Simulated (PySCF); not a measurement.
Isomers of C9H15B, from PBE0-D3(BJ)/def2-SVP geometry optimisation, gas phase (PySCF). One conformer each, no zero-point energy, no frequencies.

Task: Which isomer lies lower at this level?
A. `[C@H]12C[C@H]3CB(C[C@H](C3)C1)C2`: A = 1741, B = 1741, C = 1615 MHz, dipole 0.61 D
B. `[CH2:1]1[CH2:2][CH:3]1[B:4]([CH:5]1[CH2:6][CH2:7]1)[CH:8]1[CH2:9][CH2:10]1` with C2–C3–B4–C5 -35°, C3–B4–C5–C6 -145°, C3–B4–C8–C9 34°: A = 1270, B = 1268, C = 744.3 MHz, dipole 0.00 D

Result: A. That is `C1B2C[C@H]3C[C@@H]1C[C@@H](C2)C3`, 65.2 kcal/mol below the other.

```
                          SMILES                                                                    mapped SMILES      E (Eh)  relative (kcal/mol)  relative (kJ/mol)  dipole (D)
C1B2C[C@H]3C[C@@H]1C[C@@H](C2)C3  [CH2:1]1[B:2]2[CH2:3][C@H:4]3[CH2:5][C@@H:6]1[CH2:7][C@@H:8]([CH2:9]2)[CH2:10]3  -376.16681                  0.0                0.0        0.61
              C1CC1B(C1CC1)C1CC1       [CH2:1]1[CH2:2][CH:3]1[B:4]([CH:5]1[CH2:6][CH2:7]1)[CH:8]1[CH2:9][CH2:10]1  -376.06283                 65.2              273.0        0.00
```

As drawn, the higher has a three-membered ring, which the lower lacks.

Timing: of two timed runs behind this (PBE0-D3(BJ)/def2-SVP geometry optimisation; inputs of 25 atoms), the shorter needed 1.7 min of wall time and the longer 2 min, on one thread of Arm Neoverse V1 or Arm Neoverse V2. The hosts were shared with other jobs.
